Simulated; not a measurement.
All-electron atom: At3+ in [Hg] 6p2.

All-electron calculation, Dirac Kohn-Sham, PBEsol, spin-unpolarised, spherical densities, finite nucleus; open shells fill j = l - 1/2 first; Fermi nuclear charge, rms radius 5.5391 fm. Program: a radial shooting solver on a logarithmic mesh with Libxc functionals.

Energy parts (eV):
total: -623457.83
kinetic: 734960.86
electron-nucleus: -1583181.69
Hartree: 235883.51
exchange-correlation: -11120.51

Orbitals (lengths in bohr, moments of r in powers of bohr; r(90%) holds 90 % of the orbital's charge):
orbital,occ.,eigenvalue (eV),<1/r>,r(90%),small-component weight
1s1/2,2,-95668.79,107.1,0.0281,1.06e-01
2s1/2,2,-17353.30,26.66,0.100,2.46e-02
2p1/2,2,-16699.84,26.63,0.0872,2.47e-02
2p3/2,4,-14101.52,20.80,0.0995,2.15e-02
3s1/2,2,-4255.355,9.763,0.244,8.34e-03
3p1/2,2,-3957.036,9.678,0.235,8.29e-03
3p3/2,4,-3371.366,8.148,0.259,7.35e-03
3d3/2,4,-2881.765,8.050,0.233,7.24e-03
3d5/2,6,-2758.549,7.718,0.240,7.00e-03
4s1/2,2,-1024.020,4.162,0.521,2.92e-03
4p1/2,2,-892.7531,4.055,0.527,2.83e-03
4p3/2,4,-746.3900,3.525,0.577,2.46e-03
4d3/2,4,-532.6410,3.334,0.595,2.26e-03
4d5/2,6,-505.3392,3.218,0.611,2.17e-03
4f5/2,6,-226.6975,2.906,0.653,1.81e-03
4f7/2,8,-220.2006,2.862,0.662,1.78e-03
5s1/2,2,-214.8007,1.771,1.12,8.37e-04
5p1/2,2,-167.7758,1.654,1.20,7.49e-04
5p3/2,4,-137.8432,1.460,1.32,6.31e-04
5d3/2,4,-70.7593,1.202,1.62,4.45e-04
5d5/2,6,-66.7995,1.159,1.68,4.20e-04
6s1/2,2,-46.5220,0.7012,2.64,1.70e-04
6p1/2,2,-34.8286,0.6097,3.03,1.31e-04
6p3/2,0,-30.6390,0.5463,3.33,1.09e-04

The highest occupied level is 6p1/2 at -34.829 eV. The electron density at the nucleus is 3.499e+06 e/bohr^3. The density falls to 0.001 e/bohr^3 at r = 3.65 bohr. Summed over all electrons, <r^2> = 45.42 bohr^2, which gives a Langevin (diamagnetic) susceptibility term of -36 x 10^-6 cm^3/mol.

Run time: the run behind this took 0.18 s (wall time) on one thread (processor not recorded).
